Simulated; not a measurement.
Calculated with an electronic-structure code (gas phase, PBE0-D4/def2-TZVP geometries, no zero-point term in ΔE). CBS: MP2 limit from def2 TZ/QZ plus the TZ coupled-cluster correction, frozen cores. Functionals use def2-TZVPP. B3LYP here is the variant with VWN-RPA as its local correlation; programs differ in this. One conformer a species, not always the lowest.

Consider the formal exchange of groups at a B–Si bond: `B[Si](Cl)(Cl)Cl` + `CNC(O)F` → `BNC(O)F` + `C[Si](Cl)(Cl)Cl`.

| level | ΔE (eV) | difference from CCSD(T)/CBS |
| --- | --- | --- |
| r2SCAN-D4 | -2.62 | -0.03 |
| ωB97M-V | -2.65 | -0.06 |
| B2PLYP | -2.62 | -0.03 |
| PBE | -2.54 | 0.05 |
| r2SCAN | -2.62 | -0.03 |
| B3LYP | -2.58 | 0.01 |
| CCSD/def2-TZVPP | -2.56 | 0.03 |
| HF/CBS(def2) | -2.50 | 0.09 |
| MP2/CBS(def2) | -2.69 | -0.10 |
| CCSD/CBS(def2) | -2.57 | 0.02 |
| CCSD(T)/CBS | -2.59 | 0 |

Largest T1 diagnostic among the species: 0.013.

In def2-TZVPP, CCSD(T) changes the Hartree–Fock value by −0.09 eV (the triples alone add −0.02 eV) and MP2 changes it by −0.19 eV.

CCSD(T)/CBS has its own doubt, a few kJ/mol and more with outer-core shells, so smaller differences from it don't rank the levels.

Wall times of runs on species here (7 to 11 atoms): PBE0-D4/def2-TZVPP single point (4 runs), 1.5 to 3.1 s each; PBE0-D4/def2-TZVP vibrational analysis (2 runs), 64 to 96 s each. They ran on 4 threads of Arm Neoverse V2 or Intel Xeon Platinum 8581C (where recorded). Some hosts were shared with other jobs. The program was a development build.
